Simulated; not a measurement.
Reactions of C2H6F2Si2, SMILES `F[SiH](F)C=C[SiH3]`.

Program: an electronic-structure code. Geometries: PBE0-D4/def2-TZVP. ΔE: electronic, gas phase. CCSD(T)/CBS adds triple-zeta CCSD(T) − MP2 to the extrapolated MP2 energy (def2 sets, frozen cores). This one scheme is used for every species. Double bonds are as drawn, so ΔE can hold a change between cis and trans. Functionals use def2-TZVPP. For Ga, Ge outer-core shells are correlated without core-valence functions, which leaves a few kJ/mol of doubt a bond. Scalar relativity is left out up to krypton. Each species was taken in one conformer, which may not be the lowest.

| reaction | MP2/CBS(def2) (kcal/mol) | ωB97M-V (kcal/mol) | CCSD(T)/CBS(def2) (kcal/mol) |
| --- | --- | --- | --- |
| `F[SiH](F)/C=C\[SiH3]` + `CO[SiH](O)Cl` → `CO[SiH](Cl)O[SiH3]` + `C=C[SiH](F)F` | -27.8 | -26.8 | -27.5 |
| `F[SiH](F)/C=C\[SiH3]` + `N=[C](O)[GaH2]` → `O/[C]([GaH2])=N/[SiH3]` + `C=C[SiH](F)F` | -18.5 | -17.2 | -17.7 |
| `F[SiH](F)/C=C\[SiH3]` + `[NH2][GeH3]` → `F[SiH](F)[NH][GeH3]` + `C=C[SiH3]` | -22.2 | -21.4 | -21.8 |
| `F[SiH](F)/C=C\[SiH3]` + `C=C=N` → `C=C=N[SiH](F)F` + `C=C[SiH3]` | -19.8 | -18.1 | -18.4 |
| `F[SiH](F)/C=C\[SiH3]` + `O[SiH3]` → `F[SiH](F)O[SiH3]` + `C=C[SiH3]` | -34.3 | -33.4 | -34.2 |
| `F[SiH](F)/C=C\[SiH3]` + `O[SiH](O)S` → `O[SiH](O)S[SiH3]` + `C=C[SiH](F)F` | -19.2 | -17.7 | -18.1 |
| `F[SiH](F)/C=C\[SiH3]` + `[CH3][AlH][OH]` → `[CH3][AlH][O][SiH](F)F` + `C=C[SiH3]` | -36.6 | -35.7 | -36.5 |
| `F[SiH](F)/C=C\[SiH3]` + `C=[N][AlH2]` → `[AlH2]/[N]=C\[SiH3]` + `C=C[SiH](F)F` | 0.6 | 0.6 | 0.2 |
| `F[SiH](F)/C=C\[SiH3]` + `CF` → `FC/C=C/[SiH3]` + `F[SiH2]F` | 4.7 | 4.8 | 4.9 |
| `F[SiH](F)/C=C\[SiH3]` + `CO[SiH2]S` → `CO[SiH2]S[SiH](F)F` + `C=C[SiH3]` | -18.8 | -17.7 | -17.5 |

Largest T1 diagnostic: 0.015, for `[AlH2]/[N]=C\[SiH3]`.

Wall-clock times of runs on species here (5 to 13 atoms): PBE0-D4/def2-TZVPP single point (24 runs), 0.55 to 11 s each on 2 to 4 threads, plus one NVIDIA H100 GPU for 3 of the runs; PBE0-D4/def2-TZVP vibrational analysis (17 runs), 4.1 s to 3.5 min each on 2 to 4 threads, plus one NVIDIA H100 GPU for one of the runs. They ran on various AMD EPYC, Arm Neoverse and Intel Xeon processors (where recorded). Some hosts and some GPUs were shared with other jobs. The program was a development build.
